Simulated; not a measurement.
Values are calculated unless marked as measured or tabulated.
All-electron atom: Ac4+ in [Xe] 4f14 5d8 6s2 6p5 5f2 (not the ground configuration). Code: a radial shooting solver on a logarithmic mesh with Libxc functionals. Model: Dirac Kohn-Sham, OLYP, spin-unpolarised, spherical densities, finite nucleus; open shells are shared between the two j in proportion to 2j + 1; Fermi nuclear charge, rms radius 5.6697 fm.

Spin-orbit splittings of the eigenvalues, e(l+1/2) - e(l-1/2), with zeta = 2 splitting/(2l+1) and mean radii in bohr:

shell  occ.  splitting (eV)  zeta (eV)  <r> j=l-1/2  <r> j=l+1/2
2p        6            3249       2166      0.04833      0.05814
3p        6           742.1      494.8       0.1455       0.1632
3d       10           153.4      61.35       0.1410       0.1463
4p        6           190.4      126.9       0.3363       0.3721
4d       10           35.38      14.15       0.3705       0.3814
4f       14           8.937      2.554       0.3750       0.3805
5p        6           43.61      29.07       0.7424       0.8200
5d        8           6.496      2.599       0.9267       0.9542
5f        2          0.7193     0.2055        1.447        1.473
6p        5           8.142      5.428        1.693        1.876
6d        0          0.8830     0.3532        2.451        2.522
7p        0           1.868      1.245        3.615        3.856

Time and hardware: the calculation behind this needed 0.29 s of wall time on one thread (processor not recorded).
